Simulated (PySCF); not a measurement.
SMILES C=C[CH2][Ge]([OH])([OH])[OH] (C3H8GeO3) (GFN2-xTB optimised geometry):

```
15

C     -1.469    -2.219     1.179
C     -0.430    -1.443     1.437
C     -0.503     0.034     1.567
Ge     0.323     0.982     0.000
O     -0.168     2.663     0.000
O     -0.114     0.278    -1.545
O      2.070     0.982     0.000
H     -2.460    -1.814     1.056
H     -1.373    -3.287     1.086
H      0.556    -1.874     1.554
H      0.038     0.371     2.450
H     -1.536     0.370     1.642
H      0.550     3.287     0.083
H     -0.997     0.470    -1.851
H      2.460     0.294    -0.535
```

Level of theory: PySCF with PBE0/def2-TZVP.

Task: What are the frontier orbital energies and the dipole moment?

Result: HOMO-2 -8.92 eV, HOMO-1 -8.83 eV, HOMO -7.20 eV, LUMO -0.06 eV, LUMO+1 0.41 eV; dipole moment 0.78 D.

On the same geometry PBE/def2-TZVP run with PySCF gives HOMO-2 -7.25 eV, HOMO-1 -7.05 eV, HOMO -6.06 eV, LUMO -1.06 eV, LUMO+1 -0.52 eV; dipole moment 0.66 D.

Meta-Löwdin charges at PBE0/def2-TZVP: C1 -0.28, C2 -0.09, C3 -0.44, Ge4 1.39, O5 -0.76, O6 -0.75, O7 -0.75, H8 0.12, H9 0.13, H10 0.12, H11 0.14, H12 0.13, H13 0.35, H14 0.35, H15 0.35.
